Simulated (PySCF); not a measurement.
Isomers of C5H5NO.

All values: CAM-B3LYP/def2-SVPD (PySCF) at GFN2-xTB geometries, gas phase, one conformer each. Core orbitals are frozen in the response; Δα² is half the sum of the squared differences of the principal polarisabilities.

Question: Rank by mean static polarisability, lowest first.
A. `[OH:1][c:2]1[cH:3][cH:4][cH:5][cH:6][n:7]1` with H–O1–C2–C3 180°
B. `[H]/[N:1]=[CH:2]\[c:3]1[cH:4][cH:5][cH:6][o:7]1` with N1–C2–C3–C4 0°
C. `[CH2:1]=[C:2]=[C:3]=[CH:4][C:5]([NH2:6])=[O:7]` with C3–C4–C5–N6 0°
D. `[O-][n+]1ccccc1`

Answer: A (9.89 Å³), B (10.29 Å³), D (10.53 Å³), C (12.42 Å³).

Question: Rank by dipole moment, highest first.
A. `[OH:1][c:2]1[cH:3][cH:4][cH:5][cH:6][n:7]1` with H–O1–C2–C3 180°
B. `[H]/[N:1]=[CH:2]\[c:3]1[cH:4][cH:5][cH:6][o:7]1` with N1–C2–C3–C4 0°
C. `[OH:1][c:2]1[cH:3][cH:4][n:5][cH:6][cH:7]1` with H–O1–C2–C3 180° (4-hydroxypyridine)
D. `[CH2:1]=[C:2]=[C:3]=[CH:4][C:5]([NH2:6])=[O:7]` with C3–C4–C5–N6 0°
E. `[O-][n+]1ccccc1`
F. `[CH2:1]=[N:2][c:3]1[cH:4][cH:5][o:6][cH:7]1` with C1–N2–C3–C4 -149°

Answer: D (4.78 D), E (4.43 D), B (3.26 D), C (2.64 D), A (1.37 D), F (1.17 D).

All values together:

```json
{"SMILES": "[H]/N=C\\c1ccco1", "μ (D)": "3.26", "HOMO (eV)": "-8.10", "LUMO (eV)": "-0.39", "α (Å³)": "10.29", "Δα (Å³)": "7.61"}
{"SMILES": "Oc1ccncc1", "μ (D)": "2.64", "HOMO (eV)": "-8.76", "LUMO (eV)": "0.53", "α (Å³)": "9.80", "Δα (Å³)": "5.73"}
{"SMILES": "Oc1ccccn1", "μ (D)": "1.37", "HOMO (eV)": "-8.23", "LUMO (eV)": "0.25", "α (Å³)": "9.89", "Δα (Å³)": "5.96"}
{"SMILES": "Oc1cccnc1", "μ (D)": "1.22", "HOMO (eV)": "-8.25", "LUMO (eV)": "0.22", "α (Å³)": "9.85", "Δα (Å³)": "6.02"}
{"SMILES": "[O-][n+]1ccccc1", "μ (D)": "4.43", "HOMO (eV)": "-7.67", "LUMO (eV)": "-0.30", "α (Å³)": "10.53", "Δα (Å³)": "7.40"}
{"SMILES": "C=C=C=CC(N)=O", "μ (D)": "4.78", "HOMO (eV)": "-8.77", "LUMO (eV)": "-1.47", "α (Å³)": "12.42", "Δα (Å³)": "14.44"}
{"SMILES": "C=Nc1ccoc1", "μ (D)": "1.17", "HOMO (eV)": "-7.82", "LUMO (eV)": "0.02", "α (Å³)": "10.05", "Δα (Å³)": "6.63"}
```

Conformers: `[H]/[N:1]=[CH:2]\[c:3]1[cH:4][cH:5][cH:6][o:7]1` with N1–C2–C3–C4 0°; `[OH:1][c:2]1[cH:3][cH:4][n:5][cH:6][cH:7]1` with H–O1–C2–C3 180°; `[OH:1][c:2]1[cH:3][cH:4][cH:5][cH:6][n:7]1` with H–O1–C2–C3 180°; `[OH:1][c:2]1[cH:3][cH:4][cH:5][n:6][cH:7]1` with H–O1–C2–C3 180°; `[CH2:1]=[C:2]=[C:3]=[CH:4][C:5]([NH2:6])=[O:7]` with C3–C4–C5–N6 0°; `[CH2:1]=[N:2][c:3]1[cH:4][cH:5][o:6][cH:7]1` with C1–N2–C3–C4 -149°.

Timing: 7 timed runs behind this (TDDFT CAM-B3LYP/def2-SVPD; inputs of 12 atoms) took 27 to 43 s of wall time each (median 30 s), on one thread (processor not recorded).
